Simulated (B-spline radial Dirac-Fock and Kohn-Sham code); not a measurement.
Auger decay of the N4 hole in Hs⁺

System: the Hs⁺ ion in the configuration 1s2 2s2 2p6 3s2 3p6 3d10 4s2 4p6 4d10 4f14 5s2 5p6 5d10 5f14 6s2 6p6 6d5 7s2 (predicted ground configuration).

These are calculated numbers from a radial B-spline solver; the model is independent-particle radiative and Coulomb Auger rates from relativistic LDA hole-state orbitals, with Dirac-Fock energies. Kinetic energies are configuration averages from the vacuum level; the two-hole energies are estimated from single-hole states.

| transition | kinetic energy (eV) | width (meV) | share (%) |
| --- | --- | --- | --- |
| N4-N5O6 | 16.65 | 58.4 | 0.9 |
| N4-N5O7 | 21.47 | 81.5 | 1.3 |
| N4-N6O3 | 136.6 | 924 | 14.5 |
| N4-N7O3 | 164.9 | 63.2 | 1.0 |
| N4-N6O4 | 289.3 | 943 | 14.8 |
| N4-N6O5 | 313.5 | 965 | 15.1 |
| N4-N7O4 | 317.1 | 976 | 15.3 |
| N4-N7O5 | 341.9 | 38.2 | 0.6 |
| N4-N6P1 | 433.0 | 210 | 3.3 |
| N4-N6P2 | 470.7 | 181 | 2.8 |
| N4-O1O4 | 493.3 | 89.3 | 1.4 |
| N4-N6O6 | 494.1 | 134 | 2.1 |
| N4-N6O7 | 498.4 | 139 | 2.2 |
| N4-N6P3 | 504.1 | 146 | 2.3 |
| N4-N6P4 | 546.0 | 39.4 | 0.6 |
| N4-N6P5 | 548.0 | 43.4 | 0.7 |
| N4-N7P4 | 574.1 | 35.8 | 0.6 |
| N4-O2O4 | 598.8 | 70.9 | 1.1 |
| N4-O1O6 | 696.3 | 36.7 | 0.6 |
| N4-O3O4 | 759.1 | 136 | 2.1 |
| N4-O4O4 | 910.8 | 95.6 | 1.5 |
| N4-O4O5 | 934.4 | 183 | 2.9 |
| N4-O4O6 | 1115.2 | 126 | 2.0 |
| N4-O4O7 | 1117.8 | 174 | 2.7 |

Coster-Kronig rates are the weakest part of this model and often come out 1.5 to 2.5 times too large. The listed channels hold 92 % of the non-radiative rate. Summed by principal shells, of 6.37 eV in all: NNO 68.3 %, NOO 17.3 %, NNP 11.7 %, NOP 2.0 %, NNQ 0.5 %.
